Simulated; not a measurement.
Values are calculated unless marked as measured or tabulated.
The barium ion Ba10+, 46 electrons, occupied as [Kr] 4d10. Level of theory: Dirac Kohn-Sham, PBEsol, spin-unpolarised, spherical densities, finite nucleus; Fermi nuclear charge, rms radius 4.8378 fm (a radial shooting solver on a logarithmic mesh with Libxc functionals).

Normalised radial functions P(r) = r R(r) (large component), r in bohr:

```
   r/bohr * 4d3/2 (the largest magnitude, 1.26, reaches the edge; | marks zero)
 0.003613                             *
  0.00463                             *
 0.005981                             *
 0.007665                             *
 0.009901                             *
  0.01279                             *
  0.01639                             *
  0.02117                             *
  0.02713                             |*
  0.03505                             |*
  0.04527                             |  *
  0.05801                             |   *
  0.07494                             |      *
  0.09603                             |         *
    0.124                             |            *
   0.1602                             |              *
   0.2053                             |             *
   0.2652                             |       *
   0.3399                          *  |
   0.4391              *              |
   0.5626    *                        |
   0.7268  *                          |
   0.9388       *                     |
    1.203                *            |
    1.554                       *     |
    1.991                           * |
    2.572                             *
```

4d3/2: eigenvalue -231.10 eV, 1 radial node at r = 0.321 bohr, <r> = 0.772 bohr, 90 % of the charge inside 1.15 bohr.

The run behind this needed 0.12 s on one thread (processor not recorded).
